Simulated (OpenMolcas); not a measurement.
Levels of Yb4+ by method

```json
{"Program": "OpenMolcas 26.06", "Basis": "ANO-RCC-VTZP [8s7p5d3f2g1h]", "Scalar Hamiltonian": "DKH2, point nucleus", "Active space": "12 electrons in 7 orbitals (4f)", "State averaging": "2S+1 = 3 even, 21 roots; 2S+1 = 1 even, 28 roots (27 in the spin-orbit step)", "Spin-orbit coupling": "RASSI with atomic mean-field integrals over the reference wave functions, term energies averaged over their components"}
```

Methods on the same reference wave functions:
A. CASSCF
B. SS-CASPT2, IPEA 0.25 Eh, imaginary shift 0.1 Eh (closed shells correlated: 5s 5p)
C. XMS-CASPT2, IPEA 0.25 Eh, imaginary shift 0.1 Eh (closed shells correlated: 5s 5p)

Energies in cm-1 above 4f12 3H6, the measured ground level; measured values from the list in Tchang-Brillet, Wyart, Meftah and Ait Mammar, Atoms 6, 52 (2018).

| Level | A | B | C | Measured |
| --- | --- | --- | --- | --- |
| 4f12 3H6 | 0.0 | 0.0 | 0.0 | 0.0 |
| 4f12 3F4 [55 %] | 7311 | 6470 | 6610 |  |
| 4f12 3H5 | 9630 | 9650 | 9650 | 9580 |
| 4f12 3H4 [57 %] | 15132 | 14700 | 14780 | 14405 |
| 4f12 3F3 | 18241 | 16900 | 17210 | 16372 |
| 4f12 3F2 | 19563 | 17870 | 18140 | 16877 |
| 4f12 1G4 [55 %] | 24937 | 24690 | 24630 | 24193 |
| 4f12 1I6 | 45231 | 42640 | 42450 | 39038 |
| 4f12 3P1 | 49817 | 45280 | 45050 | 41081 |
| 4f12 3P2 [63 %] | 50891 | 46850 | 46750 | 43120 |
| 4f12 3P0 | 51368 | 46840 | 46600 | 39792 |

Deviations, from unrounded energies. A percentage is the sum of absolute deviations over the sum of measured energies, with the sign that they share, or ± where signs differ.

```tsv
Against measurement	Levels	A	B	C
mean absolute deviation (cm-1)	9	4500	2300	2300
fine structure of the ground term (%)	2	+3.2	+1.5	+1.9
other terms of the ground configuration (%)	7	+18.0	+9.3	+9.2
```

B, C lie about equally close to measurement and A furthest from it. The largest miss of C in the table is 4f12 3P0, by +6800 cm-1. The ranking rests on the paired levels alone, and a cruder setting can come out closer through cancelling errors.

Between B and C the level of the table that moves most is 4f12 3F3, by 320 cm-1 (lowest in B, highest in C).

The mean deviations of B to C differ by less than CASPT2's widest spread within a term (1100 cm-1), so their order carries little weight.

From A to B the spin-free energies of the other terms of 4f12 shown, above 3H, scale by factors of 0.84 to 0.98.

The lowest spin-free term lies below A's lowest term by 0.834 hartree in B, 0.838 hartree in C.

The pairing of single computed levels and their measured partners. Energies are in cm-1, with the miss, computed minus measured, in parentheses; the term weight is the lowest over the columns.

| Level | Measured | A | B | C | Term weight % | Paired by | Pair |
| --- | --- | --- | --- | --- | --- | --- | --- |
| 4f12 3P1 | 41081 | 49817 (+8736) | 45280 (+4199) | 45050 (+3969) | 100 | name (listed term from a fit) | firm |
| 4f12 3P0 | 39792 | 51368 (+11576) | 46840 (+7048) | 46600 (+6808) | 100 | name (listed term from a fit) | firm |

"Name" means that the configuration has one term of that name, and list and calculation one level of it with that J. These measured values were read from a digital text, not a scan. As paired, the computed order differs from the listed one for the levels of 4f12 3P. The spin-orbit step lacks a higher 1S term of 4f12, which would mix with 4f12 3P0 and lower it. The pairing is firm, so the calculation misses by these amounts.

Term energies are means over components that CASPT2 splits; among the terms shown or strongly mixed into the levels shown the widest spread is 1100 cm-1 (4f12 1I, B). Some high roots are left out of the spin-orbit mixing, which shifts the levels that they would mix with. Some firmly paired levels miss their measured energy by over 15 % even with CASPT2 (concerns B, C). Measured partners are found by configuration, term and J, whatever the size of the miss. A level has none where the measured list used here lacks it or the names do not pair, as when under 55 % of the level is one term. A level without a partner can miss by more than the paired ones, and the real levels can be mixed otherwise than the computed ones. Levels of configurations outside the active space are missing. Levels that lie high or do not pair safely by name in every column are left out.

The term weight is that of the spin-free term in the level, not the purity of its configuration. A share in square brackets marks a mixed level and gives the weight of the term that names it, the lowest over the columns.

Time and hardware: 3 timed runs behind this needed 12 to 36 s of wall time each, on one thread (processor not recorded). Launch command: `OMP_NUM_THREADS=1 MOLCAS_MEM=2252 MOLCAS_PROJECT=a pymolcas a.inp > a.log`.
